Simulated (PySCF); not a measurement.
Bonds: Ag1-C2 1.962 Å, Ag1-O4 1.955 Å, C2-O3 1.129 Å. O4 carries H5.

PySCF 2.14.0 with density-fitted response routines calculation with structure optimised with PBE0-D3(BJ)/def2-SVP and NMR shieldings at B3LYP/pcSseg-1 (def2-TZVP on Ag)/GIAO; single conformer, scalar relativity only through the core potential, isolated molecule.

Chemical shifts δ = σref − σ; $^{13}$C (179.24 ppm) and $^{1}$H (31.38 ppm) vs TMS; $^{17}$O (334.04 ppm) against H2O, all at this level.

| atoms | nucleus | count | δ (ppm) |
| --- | --- | --- | --- |
| O4 | $^{17}$O | 1 | 46.0 |
| C2 | $^{13}$C | 1 | ? |
| H5 | $^{1}$H | 1 | 1.90 |
| O3 | $^{17}$O | 1 | ? |

Task: Estimate the values marked ?.

Result: 
- C2: 173.8 ppm, carbon bonded to Ag, O
- O3: 386.4 ppm, oxygen bonded to C

Ag is described by an effective core potential, so it has no shielding of its own here; spin–orbit effects on the atoms bonded to it, which can be large, are absent, and the values of these neighbours are rough. OH/NH shifts are gas-phase values; hydrogen bonding in solution moves them, usually downfield. Shifts are as computed, not scaled to solution data. Of 1211 compounds with measured shifts, 218 miss one by over three times the rms of a fit or turn the order of signals round; such compounds aren't used in these exercises. Unscaled 17O shifts of doubly bonded oxygen tend to come out too high, by tens of ppm or more. Experimental scales use liquid or dissolved standards, which lie at an offset from isolated H2O (liquid H2O: subtract about 36 ppm).

Cost: the B3LYP/pcSseg-1 Ag:def2-TZVP NMR shielding run behind this (5 atoms in its input) took 6.7 s of wall time on one thread (processor not recorded).
